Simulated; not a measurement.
Candidate structures and what became of them. Hexafluorodisiloxane, drawn as F[Si](F)(F)O[Si](F)(F)F. Multiplicity 1 throughout.

Each start was first relaxed at a cheaper level, as named. Atoms are numbered as in the pre-relaxed start A:

```xyz
9

F     -0.6847     0.9000    -2.2351
Si    -0.3266     1.3053    -0.7599
F      0.6601     2.5257    -0.7831
F     -1.6549     1.7312    -0.0356
O      0.3976     0.1062    -0.0070
Si     0.3927    -1.2877     0.7587
F     -0.5943    -2.3151     0.0948
F     -0.0392    -1.0957     2.2572
F      1.8493    -1.8701     0.7099
```
Charge 0, spin multiplicity 1.

The numbers are results of PBE/def2-SVP, restricted as run, not measurements.

```json
[
 {"": "A", "start": "every atom displaced at random, sigma 0.10 A; pre-relaxed with GFN2-xTB", "first stationary point": "very flat minimum", "final structure": "same bonds", "point group": "C1", "ΔE (kcal/mol)": "0.0"},
 {"": "B", "start": "bond Si6-F9 stretched by 1.4 A; pre-relaxed with GFN2-xTB", "first stationary point": "very flat minimum", "final structure": "same bonds", "point group": "C1", "ΔE (kcal/mol)": "0.0"},
 {"": "C", "start": "positions of O5 and F8 exchanged; pre-relaxed with GFN2-xTB", "first stationary point": "not proven a minimum", "final structure": "same bonds; against B: another conformation, F–Si–O–Si torsions 0/120/121° against 26/32/88/94/146/152°", "point group": "Cs", "ΔE (kcal/mol)": "0.2"}
]
```

ΔE is the electronic energy of the final structure above the lowest one found. Bonds are judged by distance (1.2 times the sum of covalent radii, 1.32 for bridging hydrogen, 1.5 where pieces are held stiffly; atoms across a flat four-ring of two O, N, S or halogen bridges, and doubly bridged s-block atoms, are not joined). These are local relaxations, not a global search.
